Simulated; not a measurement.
Input (PBE0/def2-TZVPD):

Input:
```yaml
crystal:
  periodic: [false, false, false]
  atoms:
    - {symbol: Re, position_ang: [0.06611027, -0.07639622, 0.06696306]}
    - {symbol: O, position_ang: [0.91796332, 0.58469534, -1.26759985]}
    - {symbol: O, position_ang: [-1.53774712, 0.13151920, 0.63982120]}
basis:
  gaussian:
    orbitals: def2-TZVPD
hamiltonian:
  xc: {name: PBE0}
total_charge: 1
magnetization: {spin_polarized: true, initial_magnetization: 4}
```

End of the output:

```
integrals: 0.04 GiB planned
790 factors; their error is unknown
mean field: 0.49 GiB planned
mean field evaluation 1: about -6194.3031 eV, gradient 6.7e1 eV
mean field evaluation 2: about -6036.3604 eV, gradient 2.0e2 eV
mean field evaluation 4: about -6209.5740 eV, gradient 6.5e0 eV
mean field evaluation 8: about -6209.7533 eV, gradient 1.6e-1 eV
mean field evaluation 16: about -6209.7899 eV, gradient 5.4e-4 eV
mean field evaluation 32: about -6209.2575 eV, gradient 4.9e0 eV
mean field -6209.78993781 eV, -228.2055710678 hartree, gradient 1.7e-5 eV, S^2 6.017244; 2 other end points of the search recorded, 0 dependent functions left out
reference -6209.78997455 eV, -228.2055724178 hartree; 17, 13 occupied and 106, 110 virtual orbitals, 790 factors
Total energy: -6209.78997455 eV, -228.2055724178 hartree
```

This state (charge 1, quintet) is run at the relaxed geometry of the species with charge 0 and multiplicity 4.
